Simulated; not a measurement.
A set of 12 reactions (ligand exchange), with CCSD(T)/CBS values in kJ/mol:

| reaction | ΔE |
| --- | --- |
| `C[Si](C)(N)F` + H₂S → `C[Si](C)(F)S` + NH₃ | 5.6 |
| `N[Si](F)(F)F` + CH₃NH₂ → `CN[Si](N)(F)F` + H–F | 71.5 |
| `CO[Si@@H](N)[Si@H](N)F` + HCl → `N[Si@H](Cl)[Si@@H](N)F` + CH₃OH | -6.7 |
| `CC[NH][SbH2]` + `C#CO` → `C#C[O][SbH2]` + `CCN` | -32.4 |
| `C[N](C)[Sn][F]` + CH₃SH → `C[S][Sn][F]` + `CNC` | -40.9 |
| `[SiH3][CH2][AlH][S][SiH3]` + CH₃OH → `C[O][AlH][S][SiH3]` + `C[SiH3]` | -119.1 |
| `[SiH3]N1[SiH2]P1` + `OC[SiH2]O` → `OC[SiH2]O[SiH3]` + `N1[SiH2]P1` | -36.0 |
| `COB(C)[SeH]` + HBr → `COB(C)Br` + H₂Se | -20.0 |
| `C=C[SiH2][SiH](F)F` + `O[SiH2]S` → `F[SiH](F)O[SiH2]S` + `C=C[SiH3]` | -150.0 |
| `C[SiH2][SiH2][SiH2]F` + HBr → `C[SiH2][SiH2]Br` + `F[SiH3]` | -93.8 |
| `C[SiH]([SiH3])[AsH2]` + `[AlH2][SH]` → `C[SiH]([SiH3])[S][AlH2]` + `[AsH3]` | -34.3 |
| `[SiH3]CS` + `[OH][SnH3]` → `[SiH3][O][SnH3]` + CH₃SH | -110.7 |

Computed with an electronic-structure code on PBE0-D4/def2-TZVP structures; ΔE is electronic, products minus reactants. CBS: MP2 limit from def2 TZ/QZ plus the TZ coupled-cluster correction, frozen cores. This one scheme is used for every species. DFT in def2-TZVPP. B3LYP here is the variant with VWN-RPA as its local correlation; programs differ in this. Elements past krypton have def2 core potentials. For As, Br, Sb, Se, Sn outer-core shells are correlated without core-valence functions, which leaves a few kJ/mol of doubt a bond. Scalar relativity is left out up to krypton. Each species was taken in one conformer, which may not be the lowest. Close contacts that the SMILES don't draw, and that count in the energies: H···Al 1.96 Å in `C[SiH]([SiH3])[S][AlH2]`.

Give the mean, mean absolute and largest difference (level minus CCSD(T)/CBS, kJ/mol) for: PBE-D4, r2SCAN-D4, B3LYP-D4, ωB97M-V, B2PLYP, r2SCAN, PBE0, B3LYP, HF/def2-TZVPP, CCSD/def2-TZVPP, CCSD(T)/def2-TZVPP, MP2/def2-QZVPP, SCS-MP2/def2-QZVPP, CCSD/CBS(def2). (Best estimate.)

Computed: 
```json
{"level": "PBE-D4", "mean": "4.2", "mean absolute": "9.8", "largest": "31.6"}
{"level": "r2SCAN-D4", "mean": "-0.4", "mean absolute": "4.5", "largest": "8.1"}
{"level": "B3LYP-D4", "mean": "-0.6", "mean absolute": "3.7", "largest": "-8.5"}
{"level": "ωB97M-V", "mean": "-1.0", "mean absolute": "2.1", "largest": "-5.3"}
{"level": "B2PLYP", "mean": "-1.3", "mean absolute": "4.2", "largest": "-10.9"}
{"level": "r2SCAN", "mean": "-0.6", "mean absolute": "4.8", "largest": "8.1"}
{"level": "PBE0", "mean": "1.2", "mean absolute": "6.7", "largest": "18.8"}
{"level": "B3LYP", "mean": "-1.2", "mean absolute": "6.8", "largest": "-12.9"}
{"level": "HF/def2-TZVPP", "mean": "-8.2", "mean absolute": "16.0", "largest": "-28.5"}
{"level": "CCSD/def2-TZVPP", "mean": "0.4", "mean absolute": "3.4", "largest": "-6.2"}
{"level": "CCSD(T)/def2-TZVPP", "mean": "1.4", "mean absolute": "2.1", "largest": "4.7"}
{"level": "MP2/def2-QZVPP", "mean": "-1.7", "mean absolute": "3.0", "largest": "-9.8"}
{"level": "SCS-MP2/def2-QZVPP", "mean": "-2.4", "mean absolute": "3.9", "largest": "-10.4"}
{"level": "CCSD/CBS(def2)", "mean": "-1.0", "mean absolute": "2.4", "largest": "-4.3"}
```

The largest T1 diagnostic in the set is 0.017, for `C[N](C)[Sn][F]` (customary mark 0.02).

CCSD(T)/CBS is a level of theory with its own doubt, and the functionals carry their triple-zeta basis error, so these figures describe this set and don't rank the functionals.

Wall times of runs on species here (2 to 16 atoms): PBE0-D4/def2-TZVPP single point (45 runs), 0.15 to 7.5 s each on 2 to 4 threads, plus one NVIDIA H100 GPU for 4 of the runs; r2SCAN-D4/def2-TZVPP single point (45 runs), 0.45 to 9.5 s each on 2 to 4 threads, plus one NVIDIA H100 GPU for 4 of the runs; B97M-V/def2-TZVPP single point (33 runs), 0.45 to 19 s each on 2 to 4 threads, plus one NVIDIA H100 GPU for one of the runs; CCSD(T)/def2-QZVPP single point (14 runs), 0.75 s to 2.5 min each on 2 to 4 threads, plus one NVIDIA H100 GPU for one of the runs; CCSD(T)/def2-TZVPP single point (45 runs), 0.25 s to 20 min each on 2 to 4 threads, plus one NVIDIA H100 GPU for 5 of the runs; PBE0-D4/def2-TZVP vibrational analysis (33 runs), 1.2 s to 5.4 min each on 2 to 4 threads, plus one NVIDIA H100 GPU for one of the runs. They ran on various AMD EPYC, Arm Neoverse and Intel Xeon processors (where recorded). Some hosts and some GPUs were shared with other jobs. The program was a development build.
